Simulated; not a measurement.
Reactions of CH6GeO2, SMILES `O[CH2][GeH2][OH]`.

Isolated molecules relaxed with PBE0-D4/def2-TZVP; ΔE leaves out vibrations. CCSD(T)/CBS adds triple-zeta CCSD(T) − MP2 to the extrapolated MP2 energy (def2 sets, frozen cores). This one scheme is used for every species, atoms too. For atomizations the MP2-based limit and the directly extrapolated one differ by several kJ/mol either way, and by 10 to 25 for some Ge, Se and Sn compounds, so smaller differences from it don't rank the levels. DFT in def2-TZVPP. B3LYP here is the variant with VWN-RPA as its local correlation; programs differ in this. Open shells (•) are unrestricted, without spin–orbit coupling. Spin–orbit coupling would lower the free atoms: a little for C, O; clearly for Ge. For As, Br, Ge outer-core shells are correlated without core-valence functions, so the limit isn't a true one: a few kJ/mol of doubt a bond, and 10 to 20 or more in all where bonds break to atoms. Scalar relativity is left out up to krypton. Each species was taken in one conformer, which may not be the lowest.

```tsv
reaction	CCSD(T)/CBS(def2) (eV)
`O[CH2][GeH2][OH]` + H₂ → `[OH][GeH3]` + CH₃OH	-0.39
`O[CH2][GeH2][OH]` + HBr → `[OH][GeH2][Br]` + CH₃OH	-1.15
`O[CH2][GeH2][OH]` + NH₃ → `N[CH2][GeH2][OH]` + H₂O	?
`O[CH2][GeH2][OH]` + `[F][GeH3]` → `[OH][GeH2][GeH2][F]` + CH₃OH	?
`O[CH2][GeH2][OH]` + `N[AsH2]` → `N[AsH]CO` + `[OH][GeH3]`	0.03
`O[CH2][GeH2][OH]` + H₂ → `O[CH2][GeH3]` + H₂O	0.03
`O[CH2][GeH2][OH]` → C• + Ge• + 6 H• + 2 O•	35.42
`O[CH2][GeH2][OH]` → `[CH2]` (triplet) + `[OH][GeH2][OH]`	3.29
`O[CH2][GeH2][OH]` + CH₄ → `[CH3][GeH2][CH2]O` + H₂O	?
`O[CH2][GeH2][OH]` + NH₃ → `[NH2][GeH2][CH2]O` + H₂O	0.13
```

(1) Fill in the missing values. (An estimate is asked.)

Largest T1 diagnostic: 0.012, for `[OH][GeH2][GeH2][F]`.

Answers

(1) The program gave: `O[CH2][GeH2][OH]` + NH₃ → `N[CH2][GeH2][OH]` + H₂O: -0.24 eV; `O[CH2][GeH2][OH]` + `[F][GeH3]` → `[OH][GeH2][GeH2][F]` + CH₃OH: -0.43 eV; `O[CH2][GeH2][OH]` + CH₄ → `[CH3][GeH2][CH2]O` + H₂O: +0.42 eV.

Wall-clock times of runs on species here (2 to 12 atoms): PBE0-D4/def2-TZVPP single point (19 runs), 0.05 to 4.9 s each; PBE0-D4/def2-TZVP relaxation (19 runs), 0.15 s to 1.8 min each; CCSD(T)/def2-TZVPP single point (19 runs), 0.1 s to 4.8 min each; PBE0-D4/def2-TZVP vibrational analysis (17 runs), 0.15 s to 2.6 min each. They ran on 2 to 4 threads of various AMD EPYC, Arm Neoverse and Intel Xeon processors (where recorded). Some hosts were shared, and the program was a development build.
